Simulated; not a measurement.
Cost and result up the ladder for B8C (9 atoms). Charge 0, multiplicity 1. Geometry: PBE0-D4/def2-SVP.

```xyz
9

C     1.058    0.883   -0.891
B    -1.043   -0.795    1.699
B    -0.077   -1.255    0.504
B     0.493    0.258   -2.071
B    -0.699    0.547   -1.017
B    -1.297    0.082    0.380
B     0.093    0.246    1.746
B     0.904    0.875    0.537
B     0.568   -0.842   -0.888
```

The program on 2 threads of AMD EPYC 7R13 on a shared host and a share (18 GiB) of an NVIDIA H100 80GB HBM3. Times are rough, and most runs start from the orbitals of an earlier one. No level here is sound enough to serve as a yardstick. Binding counts from free atoms at the same level (C triplet, B doublet; other spins of the atoms weren't run), without zero-point energy or a counterpoise term.

B3LYP takes the VWN-RPA correlation. Correlated methods freeze 9 core orbitals. Another isomer (singlet) lies 1.53 eV lower at PBE0-D4/def2-TZVP; other spin states weren't run for this one.

Correlated methods converge slowly with the basis.

```
                         level  functions  binding energy per atom (eV)                                    remarks
PBE-D4/def2-TZVP (with forces)        279                          5.01              restricted SCF unstable in HF
         LDA (SPW92)/def2-TZVP        279                          5.65              restricted SCF unstable in HF
           r2SCAN-D4/def2-TZVP        279                          4.84              restricted SCF unstable in HF
            B3LYP-D4/def2-TZVP        279                          4.56              restricted SCF unstable in HF
            CCSD(T)/def2-TZVPP        279                          4.39  large T1 (0.024), restricted SCF unstable
             PBE0-D4/def2-TZVP        279                          4.85              restricted SCF unstable in HF
```

(1) Estimate how long each takes.

Answers

(1) LDA (SPW92)/def2-TZVP 3.8 s; PBE0-D4/def2-TZVP 4.7 s; B3LYP-D4/def2-TZVP 5.5 s; PBE-D4/def2-TZVP (with forces) 6 s; r2SCAN-D4/def2-TZVP 7 s; CCSD(T)/def2-TZVPP 10 s. On shared hardware such times vary by a factor of up to 3.
